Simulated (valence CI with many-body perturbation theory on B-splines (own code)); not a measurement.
# Level structure of Ra LVII

Method: valence CI with perturbative core correlation (CI+MBPT): four valence electrons over a frozen Dirac-Fock core [Ar] 3d10, radial functions for each j: 11 s, 11 p, 10 d, 8 f, 5 g, 2 h, with the one-electron correlation potential Σ1, the two-electron term Σ2, the three-electron term Σ3, Breit, model QED; selected CI, second order for the rest, scaled by the run's own slope (own B-spline code, finite nucleus).

No measured spectrum was set against this ion. As an estimate, large intervals hold to a few tenths of a per cent, small ones and those within an open d or f shell to about a per cent. Among the levels kept, up to 450 cm⁻¹ of a level comes from second order outside the variational space, and about a tenth of that is noise between levels of different J, which matters for small intervals.

Levels 1 to 45 of 184, with energies above the lowest level, (4s^2 4p1/2^2) J=0. "Leading %" is the weight of the configuration and term that name the level; weights of strongly mixed levels are sums over their largest components and can fall short. In the jj column 3d3/2^4 stands for four electrons in 3d with j = 3/2. Lifetimes count E1, E2, E3, M1 and M2 decay at the calculated energies, and are blank where another channel may lead or the interval is too uncertain; long ones can be off by a factor of two.

| No. | Configuration | Term | J | E (eV) | Leading % | Lifetime | Second component | g | Leading jj |
| --- | --- | --- | --- | --- | --- | --- | --- | --- | --- |
| 1 | 4s²4p² | ³P | 0 | 0.00 | 68 |  | 31 % 4s²4p² ¹S |  | 4s^2 4p1/2^2 (100 %) |
| 2 | 4s²4p² | ³P | 1 | 238.80 | 100 | 11.9 ns |  | 1.494 | 4s^2 4p1/2 4p3/2 (100 %) |
| 3 | 4s²4p² | ¹D | 2 | 244.25 | 65 | 167 ns | 35 % 4s²4p² ³P | 1.166 | 4s^2 4p1/2 4p3/2 (100 %) |
| 4 | 4s4p³ | ³P° | 2 | 373.45 | 47 | 22.7 ps | 27 % 4s4p³ ⁵S° | 1.527 | 4s 4p1/2^2 4p3/2 (98 %) |
| 5 | 4s4p³ | ³D° | 1 | 392.08 | 32 | 653 fs | 28 % 4s4p³ ¹P° | 1.099 | 4s 4p1/2^2 4p3/2 (94 %) |
| 6 | 4s²4p4d | ³F° | 2 | 442.06 | 75 | 30.1 ps | 20 % 4s²4p4d ¹D° | 0.756 | 4s^2 4p1/2 4d3/2 (99 %) |
| 7 | 4s²4p4d | ³D° | 1 | 466.45 | 49 | 174 fs | 29 % 4s²4p4d ¹P° | 0.845 | 4s^2 4p1/2 4d3/2 (94 %) |
| 8 | 4s²4p² | ³P | 2 | 487.26 | 64 | 3.56 ns | 34 % 4s²4p² ¹D | 1.319 | 4s^2 4p3/2^2 (99 %) |
| 9 | 4s²4p² | ¹S | 0 | 499.04 | 68 | 3.33 ns | 31 % 4s²4p² ³P |  | 4s^2 4p3/2^2 (99 %) |
| 10 | 4s²4p4d | ³P° | 2 | 505.07 | 46 | 1.39 ps | 34 % 4s²4p4d ³D° | 1.290 | 4s^2 4p1/2 4d5/2 (97 %) |
| 11 | 4s²4p4d | ³F° | 3 | 506.28 | 50 | 1.90 ps | 26 % 4s²4p4d ¹F° | 1.110 | 4s^2 4p1/2 4d5/2 (98 %) |
| 12 | 4s4p²4d | ³D | 1 | 578.26 | 45 | 9.84 ps | 38 % 4s4p²4d ⁵F | 0.451 | 4s 4p1/2^2 4d3/2 (99 %) |
| 13 | 4s4p²4d | ³D | 2 | 583.25 | 30 | 9.85 ps | 18 % 4s4p²4d ⁵F | 1.129 | 4s 4p1/2^2 4d3/2 (97 %) |
| 14 | 4s4p³ | ³D° | 2 | 607.07 | 49 | 1.40 ps | 46 % 4s4p³ ⁵S° | 1.548 | 4s 4p1/2 4p3/2^2 (97 %) |
| 15 | 4s4p³ | ³D° | 3 | 618.60 | 97 | 1.78 ps |  | 1.320 | 4s 4p1/2 4p3/2^2 (97 %) |
| 16 | 4s4p³ | ³P° | 0 | 625.92 | 95 | 904 fs | 4 % 4s²4p4d ³P° |  | 4s 4p1/2 4p3/2^2 (95 %) |
| 17 | 4s4p³ | ³P° | 1 | 635.75 | 43 | 520 fs | 20 % 4s4p³ ³D° | 1.297 | 4s 4p1/2 4p3/2^2 (95 %) |
| 18 | 4s4p³ | ¹D° | 2 | 637.65 | 70 | 371 fs | 15 % 4s4p³ ³D° | 1.084 | 4s 4p1/2 4p3/2^2 (92 %) |
| 19 | 4s4p²4d | ³D | 3 | 637.91 | 35 | 1.74 ps | 19 % 4s4p²4d ⁵D | 1.344 | 4s 4p1/2^2 4d5/2 (97 %) |
| 20 | 4s4p³ | ³S° | 1 | 639.52 | 35 | 288 fs | 24 % 4s4p³ ³D° | 1.346 | 4s 4p1/2 4p3/2^2 (98 %) |
| 21 | 4s4p²4d | ³F | 2 | 648.21 | 27 | 1.65 ps | 22 % 4s4p²4d ¹D | 1.031 | 4s 4p1/2^2 4d5/2 (96 %) |
| 22 | 4s²4p4d | ³D° | 2 | 701.58 | 49 | 198 fs | 21 % 4s²4p4d ¹D° | 1.050 | 4s^2 4p3/2 4d3/2 (91 %) |
| 23 | 4s²4p4d | ³F° | 3 | 703.83 | 47 | 279 fs | 36 % 4s²4p4d ¹F° | 1.087 | 4s^2 4p3/2 4d3/2 (96 %) |
| 24 | 4s²4p4d | ³P° | 1 | 704.02 | 55 | 231 fs | 36 % 4s²4p4d ³D° | 1.105 | 4s^2 4p3/2 4d3/2 (95 %) |
| 25 | 4s²4p4d | ³P° | 0 | 704.07 | 95 | 244 fs | 4 % 4s4p³ ³P° |  | 4s^2 4p3/2 4d3/2 (95 %) |
| 26 | 4s²4p4f | ³G | 3 | 724.74 | 71 | 2.33 ps | 19 % 4s²4p4f ¹F | 0.819 | 4s^2 4p1/2 4f5/2 (98 %) |
| 27 | 4s²4p4f | ³F | 2 | 732.58 | 46 | 2.28 ps | 30 % 4s²4p4f ¹D | 0.876 | 4s^2 4p1/2 4f5/2 (97 %) |
| 28 | 4s²4p4d | ³F° | 4 | 739.14 | 99 | 7.65 ns |  | 1.243 | 4s^2 4p3/2 4d5/2 (99 %) |
| 29 | 4s²4p4f | ³D | 3 | 744.85 | 51 | 2.64 ps | 30 % 4s²4p4f ³F | 1.196 | 4s^2 4p1/2 4f7/2 (97 %) |
| 30 | 4s²4p4f | ³G | 4 | 745.14 | 42 | 3.54 ps | 30 % 4s²4p4f ¹G | 1.080 | 4s^2 4p1/2 4f7/2 (98 %) |
| 31 | 4s²4p4d | ³P° | 2 | 745.73 | 44 | 2.50 ps | 41 % 4s²4p4d ¹D° | 1.236 | 4s^2 4p3/2 4d5/2 (97 %) |
| 32 | 4s²4p4d | ³D° | 3 | 761.59 | 61 | 703 fs | 36 % 4s²4p4d ¹F° | 1.203 | 4s^2 4p3/2 4d5/2 (96 %) |
| 33 | 4s²4p4d | ¹P° | 1 | 765.76 | 63 | 1.11 ps | 24 % 4s²4p4d ³P° | 1.070 | 4s^2 4p3/2 4d5/2 (97 %) |
| 34 | 4p⁴ | ³P | 2 | 771.39 | 59 | 436 fs | 28 % 4p⁴ ¹D | 1.303 | 4p1/2^2 4p3/2^2 (87 %) |
| 35 | 4p⁴ | ¹S | 0 | 781.71 | 56 | 457 fs | 31 % 4p⁴ ³P |  | 4p1/2^2 4p3/2^2 (87 %) |
| 36 | 4s4p²4d | ⁵D | 0 | 805.45 | 82 | 5.16 ps | 14 % 4s4p²4d ³P |  | 4s 4p1/2 4p3/2 4d3/2 (95 %) |
| 37 | 4s4p²4d | ⁵D | 1 | 805.70 | 52 | 9.08 ps | 22 % 4s4p²4d ⁵F | 1.134 | 4s 4p1/2 4p3/2 4d3/2 (99 %) |
| 38 | 4s4p²4d | ⁵F | 2 | 806.37 | 44 | 2.05 ps | 15 % 4s4p²4d ³F | 1.084 | 4s 4p1/2 4p3/2 4d3/2 (95 %) |
| 39 | 4s4p²4d | ⁵F | 3 | 810.04 | 43 | 7.38 ps | 35 % 4s4p²4d ³F | 1.134 | 4s 4p1/2 4p3/2 4d3/2 (97 %) |
| 40 | 4s4p²4d | ³G | 4 | 820.76 | 31 | 16.6 ps | 20 % 4s4p²4d ⁵F | 1.164 | 4s 4p1/2 4p3/2 4d3/2 (94 %) |
| 41 | 4s4p²4d | ³F | 2 | 829.78 | 64 | 473 fs | 10 % 4s4p²4d ³P | 0.918 | 4s 4p1/2 4p3/2 4d3/2 (93 %) |
| 42 | 4s4p²4d | ³D | 3 | 834.04 | 31 | 258 fs | 15 % 4s4p²4d ³F | 1.263 | 4s 4p1/2 4p3/2 4d3/2 (93 %) |
| 43 | 4s4p²4d | ³P | 1 | 834.86 | 23 | 263 fs | 19 % 4s4p²4d ⁵P | 1.415 | 4s 4p1/2 4p3/2 4d3/2 (97 %) |
| 44 | 4s4p²4d | ³D | 2 | 835.83 | 29 | 219 fs | 21 % 4s4p²4d ⁵P | 1.384 | 4s 4p1/2 4p3/2 4d3/2 (93 %) |
| 45 | 4s4p²4d | ³D | 1 | 837.87 | 39 | 295 fs | 18 % 4s4p²4d ⁵P | 1.093 | 4s 4p1/2 4p3/2 4d3/2 (97 %) |

The ionisation energy to 4s²4p ²P°1/2 of the next ion comes out as 3684.5 eV (NIST: 3682 ± 5 eV (theoretical)). All 184 levels together are meant to be complete up to 1165.17 eV.

Run time: the calculation behind this took 2.5 min (wall time) on one thread of Arm Neoverse V1. The host was shared with other jobs, which can slow a run.
